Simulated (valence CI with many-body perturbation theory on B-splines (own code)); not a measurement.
Lv CXII: calculated level list

Computed by valence CI with perturbative core correlation (CI+MBPT): three valence electrons over a frozen Dirac-Fock core [He], radial functions for each j: 11 s, 11 p, 10 d, 8 f, 5 g, 2 h, with the one-electron correlation potential Σ1 (screened to all orders), the two-electron term Σ2, the three-electron term Σ3, Breit, model QED; selected single and double excitations, second order for the rest, scaled by the run's own slope (own B-spline code, finite nucleus).

The last digits are not significant, and no measured levels were compared; by estimate large intervals hold to a few tenths of a per cent, small ones and those within an open d or f shell to about a per cent. The start configuration was taken from a lighter ion of the sequence.

Levels 136 to 180 of 224, with energies above the lowest level, (2s^2 2p1/2) J=1/2. "Leading %" is the weight of the configuration and term that name the level; weights of strongly mixed levels are sums over their largest components and can fall short. In the jj column 3d3/2^4 stands for four electrons in 3d with j = 3/2.

```csv
No.,Configuration,Term,J,E (eV),Leading %,Leading jj,g,Second component
136,2s2p5f,²F,7/2,52496,31,2s 2p1/2 5f7/2 (100 %),1.126,30 % 2s2p5f ⁴D
137,2s2p5g,²H°,9/2,52496,43,2s 2p1/2 5g7/2 (100 %),0.943,29 % 2s2p5g ⁴H°
138,2s2p5g,⁴H°,7/2,52496,32,2s 2p1/2 5g7/2 (100 %),0.894,32 % 2s2p5g ²G°
139,2s2p5g,²F°,5/2,52496,44,2s 2p1/2 5g7/2 (100 %),0.787,42 % 2s2p5g ⁴G°
140,2s2p5f,²D,5/2,52497,42,2s 2p1/2 5f7/2 (100 %),1.115,26 % 2s2p5f ²F
141,2s2p5g,⁴F°,9/2,52508,26,2s 2p1/2 5g9/2 (100 %),1.098,24 % 2s2p5g ²H°
142,2s2p5g,²H°,11/2,52543,44,2s 2p1/2 5g9/2 (100 %),1.113,29 % 2s2p5g ⁴H°
143,2s2p5g,⁴F°,9/2,52543,32,2s 2p1/2 5g9/2 (100 %),1.101,32 % 2s2p5g ²G°
144,2s2p5g,²F°,7/2,52543,43,2s 2p1/2 5g9/2 (100 %),1.079,25 % 2s2p5g ²G°
145,2p²5p,²P°,3/2,52676,37,2p1/2^2 5p3/2 (97 %),1.319,18 % 2p²5p ⁴D°
146,2p²5d,²D,3/2,52686,44,2p1/2^2 5d3/2 (97 %),0.784,30 % 2p²5d ⁴F
147,2p²5d,²D,5/2,52867,39,2p1/2^2 5d5/2 (97 %),1.186,17 % 2p²5d ⁴D
148,2p²5f,²F°,5/2,52871,43,2p1/2^2 5f5/2 (97 %),0.843,28 % 2p²5f ⁴G°
149,2p²5f,²F°,7/2,52952,39,2p1/2^2 5f7/2 (97 %),1.129,16 % 2p²5f ²G°
150,2p²5g,²G,7/2,52952,43,2p1/2^2 5g7/2 (97 %),0.875,26 % 2p²5g ⁴H
151,2p²5g,²G,9/2,53000,40,2p1/2^2 5g9/2 (97 %),1.098,17 % 2p²5g ⁴F
152,2s2p3p,⁴D,7/2,53218,100,2s 2p3/2 3p3/2 (100 %),1.348,
153,2s2p3p,²P,3/2,53244,55,2s 2p3/2 3p3/2 (100 %),1.412,32 % 2s2p3p ⁴S
154,2s2p3p,⁴P,5/2,53278,54,2s 2p3/2 3p3/2 (100 %),1.341,41 % 2s2p3p ²D
155,2s2p3p,²S,1/2,53293,47,2s 2p3/2 3p3/2 (100 %),1.252,39 % 2s2p3p ²P
156,2s2p3d,⁴D°,5/2,53343,42,2s 2p3/2 3d3/2 (100 %),1.159,24 % 2s2p3d ²D°
157,2s2p3d,²F°,7/2,53350,51,2s 2p3/2 3d3/2 (100 %),1.124,41 % 2s2p3d ⁴F°
158,2s2p3d,⁴D°,3/2,53358,43,2s 2p3/2 3d3/2 (100 %),1.251,39 % 2s2p3d ⁴P°
159,2s2p3d,⁴P°,1/2,53377,80,2s 2p3/2 3d3/2 (100 %),1.986,17 % 2s2p3d ⁴D°
160,2s2p3p,²D,5/2,53417,70,2s 2p3/2 3p3/2 (100 %),1.220,18 % 2s2p3p ⁴D
161,2s2p3p,²P,3/2,53454,56,2s 2p3/2 3p3/2 (100 %),1.195,29 % 2s2p3p ²D
162,2s2p3p,²S,1/2,53462,58,2s 2p3/2 3p3/2 (100 %),1.672,20 % 2s2p3p ²P
163,2s2p3d,²D°,3/2,53525,59,2s 2p3/2 3d3/2 (97 %),0.862,13 % 2s2p3d ⁴F°
164,2s2p3d,²F°,5/2,53530,67,2s 2p3/2 3d3/2 (99 %),0.890,17 % 2s2p3d ⁴F°
165,2s2p3d,²P°,1/2,53550,71,2s 2p3/2 3d3/2 (97 %),0.600,22 % 2s2p3d ⁴D°
166,2p²3p,⁴D°,5/2,53606,49,2p1/2 2p3/2 3p3/2 (100 %),1.371,37 % 2p²3p ⁴P°
167,2p²3p,²F°,7/2,53607,66,2p1/2 2p3/2 3p3/2 (100 %),1.157,34 % 2p²3p ⁴D°
168,2p²3p,²P°,1/2,53611,38,2p1/2 2p3/2 3p3/2 (98 %),1.515,28 % 2p²3p ⁴P°
169,2p²3p,²D°,3/2,53612,50,2p1/2 2p3/2 3p3/2 (97 %),1.013,22 % 2p²3p ²P°
170,2p²3p,⁴S°,3/2,53667,36,2p1/2 2p3/2 3p3/2 (100 %),1.412,20 % 2p²3p ²D°
171,2p²3p,²D°,5/2,53668,68,2p1/2 2p3/2 3p3/2 (99 %),1.112,14 % 2p²3p ²F°
172,2p²3d,²F,5/2,53702,45,2p1/2 2p3/2 3d3/2 (100 %),0.893,44 % 2p²3d ⁴F
173,2p²3d,⁴F,3/2,53710,43,2p1/2 2p3/2 3d3/2 (100 %),0.913,26 % 2p²3d ²P
174,2p²3d,²G,7/2,53713,59,2p1/2 2p3/2 3d3/2 (100 %),0.931,25 % 2p²3d ²F
175,2s²6s,²S,1/2,53715,97,2s^2 6s (97 %),1.988,
176,2p²3p,²P°,1/2,53724,86,2p1/2 2p3/2 3p3/2 (99 %),0.504,9 % 2p²3p ⁴D°
177,2s²6p,²P°,1/2,53727,96,2s^2 6p1/2 (96 %),0.651,
178,2p²3d,⁴D,1/2,53729,70,2p1/2 2p3/2 3d3/2 (100 %),0.435,17 % 2p²3d ²P
179,2p²3d,²D,5/2,53735,39,2p1/2 2p3/2 3d3/2 (100 %),1.076,22 % 2p²3d ²F
180,2p²3d,²D,3/2,53740,49,2p1/2 2p3/2 3d3/2 (100 %),1.016,20 % 2p²3d ²P
```

Time and hardware: the run behind this needed 2.7 min of wall time on one thread of Intel Xeon Platinum 8259CL (Skylake/Cascade Lake). The host was shared, so the time is rough.
